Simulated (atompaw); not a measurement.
**PBEsol PAW (atompaw) dataset for Mo (Z = 42), scalar-relativistic all-electron reference.**

The input file (atompaw 4.2.0.5):

```
Mo 42
GGA-PBESOL scalarrelativistic loggrid 1500 logderivrange -7 5 301
5 5 4 0 0 0
5 1 0
4 2 4
0 0 0
c
c
c
v
v
c
c
v
v
c
v
3
2.20 2.15 1.45 2.10
n
n
y
4.3
n
y
0.2
n
custom rrkj gramschmidtortho sinc
bessel
2.00
1.80
1.80
2.20
1.65
1.65
2.20
PWSCFOUT
UPFDX 0.0125d0 UPFXMIN -7.d0 UPFZMESH 42.d0
END
```

Command:

```bash
atompaw < Mo.input > Mo.log
```

The program printed (summary file):

```
[... start of the log left out ...]
 PAW parameters:
       lmax =            3
         rc =    2.2060448327166613
        irc =         1082
   rc_shape =    2.1499143330960107
    rc_vloc =    1.4605611252373729
    rc_core =    2.1132896227255777
   Vloc: truncated form - Vps(r)=A.sin(qr)/r for r<rc
   Projector type: RRKJ pseudization + Gram-Schmidt ortho.
   Sinc^2 compensation charge shape zeroed at   2.1499E+00

 Number of basis functions     7
 No.   n  nodes  l      Energy         Cp coeff         Occ
  1    4    3    0   -0.4927577E+01  0.1000000E+01  0.2000000E+01
  2    5    4    0   -0.3611835E+00 -0.5962561E+00  0.2000000E+01
  3    4    2    1   -0.3017442E+01  0.1000000E+01  0.6000000E+01
  4    5    3    1   -0.1040312E+00 -0.3579670E+02  0.0000000E+00
  5    4    1    2   -0.4162370E+00  0.1000000E+01  0.4000000E+01
  6  999    2    2    0.4300000E+01  0.3998503E+00  0.0000000E+00
  7  999    0    3    0.2000000E+00  0.1000000E+01  0.0000000E+00

 Eigenvalues of overlap operator (in the basis of projectors):
    1       -1.16970711E-01
    2        2.63993049E-01
    3        2.84058637E+00
    4        3.30849001E+00
    5        5.68003935E+00
    6        1.43433127E+01
    7        6.53572810E+02

The overlap operator has at least one negative eigenvalue!
It might be not positive definite...
Program is stopping.
This probably means that your projectors are too similar
or that your PAW basis is incomplete.
Advice: try to change your input parameters (f.i. : reference energies).
```

The run stopped because the overlap operator built from these waves and projectors is not positive definite.

The run took about 3.4 s on one core of a shared server CPU.
